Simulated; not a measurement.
Values are calculated unless marked as measured or tabulated.
Species: Ra XII. Configuration: [Xe] 4f14 5d9. Code: a radial shooting solver on a logarithmic mesh with Libxc functionals. Model: Dirac Kohn-Sham, relativistic LDA (MacDonald-Vosko exchange, VWN5 correlation), spin-unpolarised, spherical densities, finite nucleus; open shells fill j = l - 1/2 first; Fermi nuclear charge, rms radius 5.7211 fm.

Unscreened Slater integrals over Kohn-Sham orbitals (cm^-1). Large and small components are both included.

\begin{tabular}{lr}
integral & value \\ \hline
F0(5d5/2,5d5/2) & 205780 \\
F2(5d5/2,5d5/2) & 109930 \\
F4(5d5/2,5d5/2) & 75101 \\
F0(5d5/2,5d3/2) & 208380 \\
F2(5d5/2,5d3/2) & 111150 \\
G2(5d5/2,5d3/2) & 110880 \\
G4(5d5/2,5d3/2) & 75754 \\
F0(5d5/2,5p3/2) & 219000 \\
F2(5d5/2,5p3/2) & 115540 \\
G1(5d5/2,5p3/2) & 144900 \\
G3(5d5/2,5p3/2) & 91594 \\
F0(5d5/2,5p1/2) & 226750 \\
G3(5d5/2,5p1/2) & 85068 \\
F0(5d3/2,5d3/2) & 211120 \\
F2(5d3/2,5d3/2) & 112620 \\
F0(5d3/2,5p3/2) & 222320 \\
F2(5d3/2,5p3/2) & 118000 \\
G1(5d3/2,5p3/2) & 149310 \\
G3(5d3/2,5p3/2) & 94440 \\
F0(5d3/2,5p1/2) & 230600 \\
G1(5d3/2,5p1/2) & 141970 \\
F0(5p3/2,5p3/2) & 235990 \\
F2(5p3/2,5p3/2) & 127630 \\
F0(5p3/2,5p1/2) & 246460 \\
G2(5p3/2,5p1/2) & 127470 \\
F0(5p1/2,5p1/2) & 259270 \\
\end{tabular}

Timing: the calculation behind this took 0.2 s on one thread (processor not recorded).
